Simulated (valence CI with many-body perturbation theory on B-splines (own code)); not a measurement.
E1 transitions of Db XLIII

Method: relativistic CI+MBPT: three valence electrons over a frozen Dirac-Fock core [Kr] 4d10 4f14, a basis of 11 s, 11 p, 10 d, 8 f, 5 g, 2 h functions for each j, with the one-electron correlation potential Σ1, the two-electron term Σ2, the three-electron term Σ3, Breit, model QED; selected CI, second order for the rest, scaled by the run's own slope (own B-spline code, finite nucleus).

The last digits are not significant, and no measured levels were compared; by estimate large intervals hold to a few tenths of a per cent, small ones and those within an open d or f shell to about a per cent. The list stops below the first excitations out of the core. The start configuration was taken from a lighter ion of the sequence.

Lines 1 to 9 of 9 in falling wavelength, among levels below 314.33 eV, chosen from the strongest by gf and those to the six lowest levels. Wavelengths and rates use the calculated energies. Electric multipoles are in the length gauge, E1 and E2 with the static RPA response of the core. Weak lines are less certain than strong ones. Lines between different terms over intervals too small for the method are left out, as are lines whose strength nearly cancels. The highest levels of a list are the least certain.

Levels are named by their leading jj configuration (3d3/2^4 stands for four electrons in 3d with j = 3/2), which in mixed levels can hold well under half, so a name can repeat and another be missing. Letters in brackets count levels of one name in rising energy.

| λ vac (Å) | Upper | Lower | A (s⁻¹) | log gf | Branch % |
| --- | --- | --- | --- | --- | --- |
| 155.3 | (5s^2 5p3/2) J=3/2 | (5s 5p1/2^2) J=1/2 | 5.43e+07 | -3.10 | 62.4 |
| 145.0 | (5s 5p1/2 5p3/2) J=3/2 [a] | (5s^2 5p3/2) J=3/2 | 4.05e+09 | -1.29 | 15.8 |
| 134.1 | (5s 5p1/2 5p3/2) J=5/2 | (5s^2 5p3/2) J=3/2 | 2.27e+10 | -0.43 | 100.0 |
| 128.4 | (5s 5p1/2^2) J=1/2 | (5s^2 5p1/2) J=1/2 | 5.17e+10 | -0.59 | 100.0 |
| 122.8 | (5s 5p1/2 5p3/2) J=3/2 [b] | (5s^2 5p3/2) J=3/2 | 3.22e+10 | -0.54 | 2.2 |
| 122.0 | (5s 5p1/2 5p3/2) J=1/2 | (5s^2 5p3/2) J=3/2 | 3.76e+10 | -0.78 | 1.7 |
| 47.35 | (5s 5p1/2 5p3/2) J=3/2 [a] | (5s^2 5p1/2) J=1/2 | 2.16e+10 | -1.54 | 84.1 |
| 44.71 | (5s 5p1/2 5p3/2) J=3/2 [b] | (5s^2 5p1/2) J=1/2 | 1.44e+12 | 0.24 | 97.8 |
| 44.60 | (5s 5p1/2 5p3/2) J=1/2 | (5s^2 5p1/2) J=1/2 | 2.20e+12 | 0.12 | 98.3 |

(1) How does gf follow from A for the line at 128.4 Å?

## Answers

(1) gf = 1.4992 × (2J+1)_upper × A / σ², with σ = 778558 cm⁻¹ and 2J+1 = 2: gf = 0.256.

Cost: the calculation behind this took 84 s (wall time) on one thread of Arm Neoverse V2. The host was shared, so the time is rough.
